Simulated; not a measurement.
Removal energies from the flerovium ion Fl6+, [Rn] 5f14 6d8, by Delta-SCF beside the eigenvalue of the level emptied. Calculated with a radial shooting solver on a logarithmic mesh with Libxc functionals: scalar-relativistic Kohn-Sham, PBEsol, spin-polarised, spherical densities, finite nucleus; Fermi nuclear charge, rms radius of each element as measured or else 0.836 A^(1/3) + 0.57 fm. Open shells are filled with parallel spins first.

| removed from | final configuration | Delta-SCF (eV) | -eigenvalue (eV) |
|---|---|---|---|
| 6d | [Rn] 5f14 6d7 | 91.677 | 84.335 |
| 6p | [Hg] 5f14 6p5 6d8 | 157.06 | 148.33 |
| 5f | [Rn] 5f13 6d8 | 183.58 | 171.21 |
| 6s | [Xe] 4f14 5d10 5f14 6s1 6p6 6d8 | 244.63 | 234.63 |

Timing: 5 timed runs behind this took 0.46 to 0.47 s of wall time each (median 0.47 s), on one thread (processor not recorded).
